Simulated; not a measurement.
Si3+, 11 electrons, occupied as [He] 2s2 2p4 3s1 4s2 (not the ground configuration). All-electron calculation, Dirac Kohn-Sham, PBE, spin-unpolarised, spherical densities, point nucleus; open shells fill j = l - 1/2 first. Program: a radial shooting solver on a logarithmic mesh with Libxc functionals.

Normalised radial functions P(r) = r R(r) (large component), r in bohr:

```
   r/bohr * 2p1/2 (the largest magnitude, 1.38, reaches the edge; | marks zero)
   0.0112 *
  0.01273 |*
  0.01446 |*
  0.01644 |*
  0.01868 |*
  0.02106 | *
  0.02394 | *
  0.02721 | *
  0.03093 |  *
  0.03515 |   *
  0.03963 |    *
  0.04504 |     *
  0.05119 |      *
  0.05818 |        *
  0.06613 |          *
  0.07456 |            *
  0.08474 |               *
  0.09631 |                  *
   0.1095 |                     *
   0.1244 |                         *
   0.1403 |                             *
   0.1594 |                                 *
   0.1812 |                                      *
   0.2059 |                                          *
   0.2341 |                                              *
    0.266 |                                                  *
   0.2999 |                                                    *
   0.3409 |                                                      *
   0.3875 |                                                      *
   0.4404 |                                                     *
   0.5005 |                                                 *
   0.5643 |                                             *
   0.6414 |                                       *
    0.729 |                                 *
   0.8285 |                          *
   0.9416 |                    *
    1.062 |              *
    1.207 |         *
    1.371 |     *
    1.559 |   *
    1.772 | *
    1.997 |*
     2.27 *
     2.58 *
    2.932 *
    3.333 *
    3.788 *
    4.271 *
    4.854 *
    5.517 *
     6.27 *
    7.127 *
    8.035 *
    9.133 *
    10.38 *
```

2p1/2: eigenvalue -191.11 eV, 0 radial nodes, <r> = 0.488 bohr, 90 % of the charge inside 0.806 bohr.

Run time: the run behind this took 0.07 s on one thread (processor not recorded).
